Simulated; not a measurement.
Program: an electronic-structure code. Geometries: PBE0-D4/def2-TZVP. ΔE: electronic, gas phase. CCSD(T)/CBS adds triple-zeta CCSD(T) − MP2 to the extrapolated MP2 energy (def2 sets, frozen cores). Functionals use def2-TZVPP. For Ge outer-core shells are correlated without core-valence functions, which leaves a few kJ/mol of doubt a bond. Scalar relativity is left out up to krypton. One conformer a species, not always the lowest.

Reaction (substitution at a C–O bond): `CC(C)(C)[O][Ge][Cl]` + `CCCCO` → `CCCCOC(C)(C)C` + `[OH][Ge][Cl]`

```tsv
level	ΔE (kJ/mol)
PBE0-D4	-9.6
r2SCAN	-10.7
LC-ωPBE	-12.4
HF/CBS(def2)	-9.9
```

Question: What does CCSD(T)/CBS give? (Estimate.)

Answer: The calculation gave: -9.3 kJ/mol. The listed levels differ from it by -0.3, -1.4, -3.1, -0.6 kJ/mol.

Largest T1 diagnostic among the species: 0.014.

At CCSD(T), def2-SVP lies +4.2 kJ/mol from the extrapolated value and def2-TZVPP −1.3 kJ/mol. From BLYP to BHLYP (50 % exact exchange), in def2-TZVPP and without D4, ΔE moves by −4.3 kJ/mol. Leaving LDA and LC-ωPBE aside and taking each functional with its dispersion term where it has one, the values, not all of them listed here, spread over 10.0 kJ/mol, from ωB97M-V to BLYP-D4. LDA lies −4.5 kJ/mol from PBE without D4.

CCSD(T)/CBS has its own doubt, a few kJ/mol and more with outer-core shells, so smaller differences from it don't rank the levels.

Wall times of runs on species here: PBE0-D4/def2-TZVP vibrational analysis (3 runs), 82 s to 3.7 min each. They ran on 2 to 4 threads of AMD EPYC 7R13 or Arm Neoverse V1 (where recorded), plus one NVIDIA H100 GPU for one of the runs. Some shared hosts and GPUs; development build.
